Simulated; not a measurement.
All-electron atom: Os3+ in [Xe] 4f14 5d5.

Calculated with a radial shooting solver on a logarithmic mesh with Libxc functionals: Dirac Kohn-Sham, Wu-Cohen GGA, spin-unpolarised, spherical densities, point nucleus; open shells are shared between the two j in proportion to 2j + 1.

Energy parts (eV):
total: -470173.30
kinetic: 533875.55
electron-nucleus: -1176092.29
Hartree: 181261.95
exchange-correlation: -9218.51

Orbitals (lengths in bohr, moments of r in powers of bohr; <r^-3> diverges for s and p1/2; r(90%) holds 90 % of the orbital's charge):
1s1/2: occ. 2; eigenvalue (eV) -73794.77; <r^2> 0.0004333; r(90%) 0.0323; small-component weight 8.26e-02
2s1/2: occ. 2; eigenvalue (eV) -12867.91; <r^2> 0.006583; r(90%) 0.116; small-component weight 1.88e-02
2p1/2: occ. 2; eigenvalue (eV) -12321.12; <r^2> 0.004684; r(90%) 0.102; small-component weight 1.89e-02
2p3/2: occ. 4; eigenvalue (eV) -10789.55; <r^-3> 17910; <r^2> 0.005880; r(90%) 0.113; small-component weight 1.69e-02
3s1/2: occ. 2; eigenvalue (eV) -3017.838; <r^2> 0.04290; r(90%) 0.284; small-component weight 6.23e-03
3p1/2: occ. 2; eigenvalue (eV) -2773.364; <r^2> 0.03926; r(90%) 0.276; small-component weight 6.17e-03
3p3/2: occ. 4; eigenvalue (eV) -2439.392; <r^-3> 4097; <r^2> 0.04578; r(90%) 0.297; small-component weight 5.61e-03
3d3/2: occ. 4; eigenvalue (eV) -2029.964; <r^-3> 711.4; <r^2> 0.03533; r(90%) 0.270; small-component weight 5.50e-03
3d5/2: occ. 6; eigenvalue (eV) -1957.632; <r^-3> 599.2; <r^2> 0.03711; r(90%) 0.276; small-component weight 5.34e-03
4s1/2: occ. 2; eigenvalue (eV) -661.0277; <r^2> 0.2106; r(90%) 0.620; small-component weight 2.08e-03
4p1/2: occ. 2; eigenvalue (eV) -558.4727; <r^2> 0.2163; r(90%) 0.634; small-component weight 1.98e-03
4p3/2: occ. 4; eigenvalue (eV) -479.9735; <r^-3> 964.2; <r^2> 0.2506; r(90%) 0.682; small-component weight 1.77e-03
4d3/2: occ. 4; eigenvalue (eV) -311.7455; <r^-3> 148.1; <r^2> 0.2697; r(90%) 0.722; small-component weight 1.57e-03
4d5/2: occ. 6; eigenvalue (eV) -297.2096; <r^-3> 122.0; <r^2> 0.2823; r(90%) 0.739; small-component weight 1.51e-03
5s1/2: occ. 2; eigenvalue (eV) -122.0324; <r^2> 1.131; r(90%) 1.44; small-component weight 4.91e-04
5p1/2: occ. 2; eigenvalue (eV) -90.2747; <r^2> 1.350; r(90%) 1.59; small-component weight 4.13e-04
4f5/2: occ. 6; eigenvalue (eV) -84.2857; <r^-3> 23.63; <r^2> 0.3754; r(90%) 0.901; small-component weight 1.12e-03
4f7/2: occ. 8; eigenvalue (eV) -81.4770; <r^-3> 22.49; <r^2> 0.3868; r(90%) 0.915; small-component weight 1.10e-03
5p3/2: occ. 4; eigenvalue (eV) -77.8406; <r^-3> 150.3; <r^2> 1.597; r(90%) 1.73; small-component weight 3.53e-04
5d3/2: occ. 2; eigenvalue (eV) -35.7703; <r^-3> 13.36; <r^2> 2.891; r(90%) 2.39; small-component weight 1.98e-04
5d5/2: occ. 3; eigenvalue (eV) -34.4926; <r^-3> 10.79; <r^2> 3.055; r(90%) 2.46; small-component weight 1.88e-04

The highest occupied level is 5d5/2 at -34.493 eV. Summed over all electrons, <r^2> = 37.03 bohr^2, which gives a Langevin (diamagnetic) susceptibility term of -29.3 x 10^-6 cm^3/mol.

Run time: the run behind this took 0.19 s on one thread of Intel Xeon Platinum 8375C. The host was shared with other jobs, which can slow a run.
